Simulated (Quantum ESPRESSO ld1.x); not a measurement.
All-electron atom: Pa V in [Rn] 5f1. Method: Dirac Kohn-Sham, LDA (Slater exchange, Perdew-Zunger correlation), spin-unpolarised, spherical densities, point nucleus; open shells fill j = l - 1/2 first; computed with ld1.x of Quantum ESPRESSO 7.5.

Normalised radial functions P(r) = r R(r) (large component), r in bohr:

r	5f5/2
0.001536	0.0000
0.002384	0.0000
0.003732	0.0000
0.005794	0.0000
0.008997	0.0001
0.01397	0.0004
0.02169	0.0019
0.03368	0.0080
0.05229	0.0302
0.0812	0.0965
0.1261	0.2405
0.1958	0.4135
0.304	0.3765
0.472	-0.0798
0.7328	-0.6892
1.138	-0.9038
1.767	-0.6396
2.743	-0.2535
4.259	-0.0429

5f5/2: eigenvalue -38.418 eV, 1 radial node at r = 0.446 bohr, <r> = 1.38 bohr, 90 % of the charge inside 2.16 bohr.

Time and hardware: the calculation behind this took 0.75 s of wall time on one thread (processor not recorded).
